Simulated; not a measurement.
All-electron atom: the francium ion Fr51+ in [Kr]. Calculated with a radial shooting solver on a logarithmic mesh with Libxc functionals: scalar-relativistic Kohn-Sham, r2SCAN, spin-polarised, spherical densities, finite nucleus; meta-GGA in the generalised Kohn-Sham scheme; Fermi nuclear charge, rms radius 5.6951 fm. Some entries of the table are withheld. Estimate them.

| orbital | occ. | eigenvalue (hartree) | <1/r> (bohr^-1) | r(max) (bohr) |
|---|---|---|---|---|
| 1s | 2 | -3827.090 | 111.3 | (1) |
| 2s | 2 | -782.4824 | 26.25 | 0.05249 |
| 2p | 6 | (2) | 22.53 | (3) |
| 3s | 2 | -264.4601 | 9.865 | 0.1472 |
| 3p | 6 | (4) | 8.807 | 0.1483 |
| 3d | 10 | -206.8886 | 8.209 | 0.1207 |
| 4s | 2 | -124.5837 | 4.751 | 0.3128 |
| 4p | 6 | -113.3922 | (5) | 0.3256 |

Answer. 
(1) 1s r(max) (bohr): 0.008953
(2) 2p eigenvalue (hartree): -677.0319
(3) 2p r(max) (bohr): 0.04424
(4) 3p eigenvalue (hartree): -234.3821
(5) 4p <1/r> (bohr^-1): 4.350

The calculation behind this needed 0.15 s of wall time on one thread (processor not recorded).
